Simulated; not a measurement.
Cm83+, 13 electrons, occupied as [Ne] 3p1 4p2 (not the ground configuration). Method: scalar-relativistic Kohn-Sham, PBE, spin-polarised, spherical densities, finite nucleus; open shells are filled with parallel spins first (spin-orbit coupling, left out, can overturn this in heavy ions); Fermi nuclear charge, rms radius 5.8153 fm; computed with a radial shooting solver on a logarithmic mesh with Libxc functionals.

Normalised radial functions P(r) = r R(r), r in bohr:

| r | 2s down | 4p up |
|---|---|---|
| 0.0009349 | 1.2863 | 0.0165 |
| 0.001319 | 1.5728 | 0.0283 |
| 0.001875 | 1.8903 | 0.0492 |
| 0.002645 | 2.1932 | 0.0841 |
| 0.003761 | 2.4326 | 0.1438 |
| 0.005305 | 2.4953 | 0.2390 |
| 0.007543 | 2.2322 | 0.3907 |
| 0.01064 | 1.4860 | 0.6037 |
| 0.01513 | 0.1111 | 0.8754 |
| 0.02134 | -1.7158 | 1.1173 |
| 0.03035 | -3.5557 | 1.1490 |
| 0.0428 | -4.4782 | 0.6946 |
| 0.06086 | -3.8959 | -0.3805 |
| 0.08585 | -2.2476 | -1.4500 |
| 0.1221 | -0.7394 | -1.1705 |
| 0.1722 | -0.1199 | 0.8791 |
| 0.2448 | -0.0066 | 2.4109 |
| 0.3454 | -0.0001 | 1.5359 |
| 0.4911 | 0.0000 | 0.3052 |
| 0.6927 | 0.0000 | 0.0155 |

2s down: eigenvalue -32655 eV, 1 radial node at r = 0.0155 bohr, <r> = 0.0531 bohr, 90 % of the charge inside 0.0829 bohr. 4p up: eigenvalue -6575.4 eV, 2 radial nodes at r = 0.0546, 0.151 bohr, <r> = 0.248 bohr, 90 % of the charge inside 0.353 bohr.

The calculation behind this took 0.12 s of wall time on one thread (processor not recorded).
